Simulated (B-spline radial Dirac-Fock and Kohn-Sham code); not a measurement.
## The M4-N67N67 Auger spectrum of Th¹³⁺

System: the Th¹³⁺ ion, configuration [Xe] 4f14 5d9.

Level of theory: relaxed Dirac-Fock hole states (ΔSCF) with Breit and QED corrections and a finite nucleus; a radial atomic solver. The two-hole levels come from diagonalising the Coulomb interaction among the jj configurations; intensities are independent-particle Coulomb rates. Kinetic energies are from the vacuum level. Electron correlation is not included. Open outer shells are spectators and are not coupled to the holes.

```
kinetic energy (eV)  J  leading jj holes (weight)  leading LS term (weight)  intensity (%)
             2532.4  0                N6N6 (0.91)                ¹S0 (0.73)            0.8
             2544.1  2                N6N6 (0.90)                ¹D2 (0.49)            4.2
             2549.1  4                N6N6 (0.99)                ³H4 (0.64)           20.5
             2549.4  1                N6N7 (1.00)                ³P1 (1.00)            0.5
             2550.9  6                N6N7 (0.96)                ¹I6 (0.96)           50.8
             2552.6  2                N6N7 (0.84)                ³P2 (0.57)            1.2
             2553.7  0                N7N7 (0.91)                ³P0 (0.73)            0.0
             2557.2  3                N6N7 (1.00)                ³F3 (1.00)            2.6
             2557.7  4                N6N7 (0.99)                ³F4 (0.35)            7.4
             2559.4  5                N6N7 (1.00)                ³H5 (1.00)           11.1
             2561.7  2                N7N7 (0.93)                ¹D2 (0.51)            0.3
             2566.7  4                N7N7 (1.00)                ³F4 (0.60)            0.2
             2568.1  6                N7N7 (0.96)                ³H6 (0.96)            0.4
```

The strongest line, by its leading LS label ¹I6, lies at 2550.9 eV. The mean weight of the leading component is 0.95 in jj and 0.73 in LS coupling, so jj labels describe these levels better.

Values without a named source are computed, but for edge energies of neutral atoms, which are taken from tables.
